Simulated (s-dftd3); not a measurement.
C3H12InN, triplet, at the geometry of the source list (a higher spin typed on purpose: for a closed-shell molecule this is an excited state); D3(zero) for pbe (s-dftd3 1.4.0).

Here is a job for s-dftd3.
```
$ s-dftd3 mol.xyz --zero pbe --json dftd3.json --noedisp --grad

# file mol.xyz
17

In    -0.36000000     0.18810000     0.29800000
C      0.12560000     2.32290000    -0.14480000
H      0.98950000     2.39300000    -0.80540000
H      0.35610000     2.86060000     0.77390000
H     -0.71390000     2.82020000    -0.62830000
C      0.44670000    -0.74900000     2.15760000
H      0.91170000    -0.00080000     2.79870000
H      1.19310000    -1.50580000     1.91710000
H     -0.35250000    -1.22910000     2.72050000
C     -2.04650000    -0.80280000    -0.78000000
H     -2.80280000    -0.07210000    -1.06270000
H     -2.51910000    -1.55460000    -0.14920000
H     -1.69210000    -1.29230000    -1.68690000
N      1.42470000    -0.74480000    -1.19300000
H      1.55370000    -1.73630000    -1.01910000
H      2.30870000    -0.27480000    -1.02700000
H      1.17710000    -0.62230000    -2.16950000
```

**Question.** What does s-dftd3 print? Leave out banner, timings and long lists.

**Answer.** 
```
-----------------------------------
 s i m p l e   D F T - D 3  v1.4.0
-----------------------------------

Zero (Chai-Head-Gordon) damping: pbe-D3(0)
--------------------
  s6         1.0000
  s8         0.7220
  s9         0.0000
 rs6         1.2170
 rs8         1.0000
 alp        14.0000
--------------------

Dispersion energy:      -4.6752851823844E-03 Eh

Gradient norm:           6.9206031805958E-04 Eh/a0
--------------------------------------------------
     #    Z           dE/dx      dE/dy      dE/dz
--------------------------------------------------
     1   49 In    2.901E-04 -1.514E-04 -2.406E-04
     2    6 C    -1.352E-05  2.375E-04  8.903E-06
     3    1 H    -9.358E-05  4.655E-05  7.672E-05
     4    1 H    -4.782E-05 -1.503E-05 -7.583E-05
     5    1 H     6.387E-05 -1.052E-05  6.509E-05
     6    6 C     1.606E-05 -6.009E-05  2.301E-04
     7    1 H    -5.960E-05 -7.427E-05 -1.267E-05
     8    1 H    -8.240E-05  6.019E-05  7.696E-05
     9    1 H     6.110E-05  5.822E-05 -1.635E-05
    10    6 C    -2.239E-04 -6.250E-05 -5.480E-05
    11    1 H     3.222E-05 -7.081E-05  4.251E-05
    12    1 H    -1.366E-06  7.490E-05 -5.542E-05
    13    1 H    -9.006E-05  4.437E-05  8.183E-05
    14    7 N     1.248E-04 -6.541E-05 -1.068E-04
    15    1 H     2.534E-05  5.471E-05 -2.128E-05
    16    1 H    -3.563E-05 -3.403E-05 -4.180E-05
    17    1 H     3.440E-05 -3.242E-05  4.340E-05
--------------------------------------------------

Virial:
--------------------------------------------------
      component           x          y          z
--------------------------------------------------
          x       5.118E-04  5.099E-05  8.045E-05
          y       5.099E-05  5.850E-04 -3.823E-05
          z       8.045E-05 -3.823E-05  5.581E-04
--------------------------------------------------

[Info] JSON dump of results written to 'dftd3.json'
```
